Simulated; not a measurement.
C$_{5}$H$_{16}$N$_{3}$Si, charge -1, singlet, geometry from GFN2-xTB (a state made from the parent by changing its charge) (a gas-phase anion, which may not be bound at this level); CCSD(T)/STO-3G run with an electronic-structure code.

The input:
Input:
```yaml
crystal:
  periodic: [false, false, false]
  atoms:
    - {symbol: C, position_ang: [-1.30702117, 2.58946059, -0.62232149]}
    - {symbol: N, position_ang: [-0.16451886, 1.76225083, -0.39113517]}
    - {symbol: Si, position_ang: [-0.10548757, 0.30923329, 0.38340390]}
    - {symbol: N, position_ang: [-0.99601558, -1.05656584, -0.31869501]}
    - {symbol: C, position_ang: [-2.35525750, -0.76248162, -0.61805728]}
    - {symbol: C, position_ang: [-0.83689422, -2.37345290, 0.22083121]}
    - {symbol: N, position_ang: [1.52116406, -0.35079623, 0.46263738]}
    - {symbol: C, position_ang: [2.11288223, -0.70990260, -0.78781431]}
    - {symbol: C, position_ang: [2.40573983, 0.44570890, 1.24339969]}
    - {symbol: H, position_ang: [-2.13612046, 2.45612031, 0.09509102]}
    - {symbol: H, position_ang: [-1.73885068, 2.44004872, -1.63031022]}
    - {symbol: H, position_ang: [-1.00586104, 3.64909908, -0.56871364]}
    - {symbol: H, position_ang: [-0.46828551, 0.18627253, 1.85463305]}
    - {symbol: H, position_ang: [-3.00640858, -0.76954348, 0.27983775]}
    - {symbol: H, position_ang: [-2.77455775, -1.49044332, -1.33046460]}
    - {symbol: H, position_ang: [-2.40596600, 0.22855170, -1.05343091]}
    - {symbol: H, position_ang: [-1.45931649, -2.54699354, 1.11954290]}
    - {symbol: H, position_ang: [0.20603715, -2.51336613, 0.49137583]}
    - {symbol: H, position_ang: [-1.12336539, -3.13334325, -0.52546730]}
    - {symbol: H, position_ang: [2.99875200, -1.34825391, -0.62534354]}
    - {symbol: H, position_ang: [1.38168260, -1.25869417, -1.37443241]}
    - {symbol: H, position_ang: [2.43737977, 0.16788816, -1.37041558]}
    - {symbol: H, position_ang: [1.92162609, 0.68574514, 2.18629658]}
    - {symbol: H, position_ang: [2.66708294, 1.39517453, 0.74813262]}
    - {symbol: H, position_ang: [3.34189526, -0.09774427, 1.45013616]}
basis:
  gaussian:
    orbitals: STO-3G
total_charge: -1
magnetization: {spin_polarized: false}
correlation: {method: ccsd_t}
```

Output, abridged:

```
Functional definition: HF
898 factors; integrals over basis functions are off by at most 3.6e-5 eV
mean field evaluation 1: about -17491.8283 eV, gradient 3.6e1 eV
mean field evaluation 2: about -17492.4202 eV, gradient 3.6e1 eV
mean field evaluation 4: about -17496.8980 eV, gradient 2.9e0 eV
mean field evaluation 8: about -17496.9318 eV, gradient 6.1e-2 eV
mean field evaluation 16: about -17496.3512 eV, gradient 7.1e-1 eV
mean field -17496.93179799 eV, -643.0003837297 hartree, gradient 1.1e-6 eV, S^2 0.000000; 0 other end points of the search recorded, 0 dependent functions left out
13 core orbitals not correlated
reference -17496.93179799 eV, -643.0003837297 hartree; 28, 28 occupied and 24, 24 virtual orbitals, 898 factors
second order -11.64700860 eV of doubles, -0.00000000 eV of singles
cycle   1  -13.85062308 eV  change    -2.2e0 eV  update   1.3e-1
cycle   2  -14.82255675 eV  change   -9.7e-1 eV  update   4.3e-2
cycle   3  -15.02712012 eV  change   -2.0e-1 eV  update   1.8e-2
cycle   4  -15.04217478 eV  change   -1.5e-2 eV  update   4.2e-3
cycle   5  -15.04120482 eV  change    9.7e-4 eV  update   1.5e-3
cycle   6  -15.04052635 eV  change    6.8e-4 eV  update   5.0e-4
cycle   7  -15.04021968 eV  change    3.1e-4 eV  update   2.0e-4
cycle   8  -15.04009116 eV  change    1.3e-4 eV  update   8.0e-5
cycle   9  -15.04010035 eV  change   -9.2e-6 eV  update   2.4e-5
perturbative correction -0.22717199 eV, -0.0083484165 hartree
Total energy: -17512.19907032 eV, -643.5614456393 hartree
```
